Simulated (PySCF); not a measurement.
Bonds: W1-N2 2.162 Å, W1-C5 2.014 Å, W1-C7 2.066 Å, W1-C9 2.066 Å, W1-C11 2.065 Å, W1-C13 2.066 Å, N2-C3 1.155 Å, C5-O6 1.150 Å, C7-O8 1.145 Å, C9-O10 1.145 Å, C11-O12 1.145 Å, C13-O14 1.145 Å. C3 carries H4.

Geometry: PBE0-D3(BJ)/def2-SVP; GIAO absolute shieldings from PySCF, gas phase, scalar relativity only through the core potential, averaged over equivalent atoms.

At KT2/pcSseg-1 (def2-TZVP on W) (249 basis functions, 48 s wall time on 1 thread of an AMD EPYC 9R45 96-Core, shared host):
```json
{"atoms": "N2", "σ (ppm)": "24.3"}
{"atoms": "C5", "σ (ppm)": "-10.2"}
{"atoms": "C7/C9/C11/C13", "σ (ppm)": "-5.8"}
{"atoms": "C3", "σ (ppm)": "76.6"}
{"atoms": "H4", "σ (ppm)": "27.24"}
{"atoms": "O6", "σ (ppm)": "-61.1"}
{"atoms": "O8/O10/O12/O14", "σ (ppm)": "-57.0"}
```

Question: What do these become at PBE0/pcSseg-1 (def2-TZVP on W)?

Answer: 
```json
{"atoms": "N2", "σ at PBE0/pcSseg-1 (def2-TZVP on W)": "2.3", "change": "-22.0"}
{"atoms": "C5", "σ at PBE0/pcSseg-1 (def2-TZVP on W)": "-31.9", "change": "-21.7"}
{"atoms": "C7/C9/C11/C13", "σ at PBE0/pcSseg-1 (def2-TZVP on W)": "-27.4", "change": "-21.6"}
{"atoms": "C3", "σ at PBE0/pcSseg-1 (def2-TZVP on W)": "65.2", "change": "-11.4"}
{"atoms": "H4", "σ at PBE0/pcSseg-1 (def2-TZVP on W)": "27.69", "change": "+0.45"}
{"atoms": "O6", "σ at PBE0/pcSseg-1 (def2-TZVP on W)": "-76.1", "change": "-15.0"}
{"atoms": "O8/O10/O12/O14", "σ at PBE0/pcSseg-1 (def2-TZVP on W)": "-75.1", "change": "-18.1"}
```

The largest change is at N2 (nitrogen bonded to C, W). Cost: 249 basis functions, 50 s wall time on 1 thread of an AMD EPYC 9R45 96-Core, shared host. The order of the carbon signals is the same at both levels.

W is described by an effective core potential, so it has no shielding of its own here; spin–orbit effects on the atoms bonded to it, which can be large, are absent, and the values of these neighbours are rough.
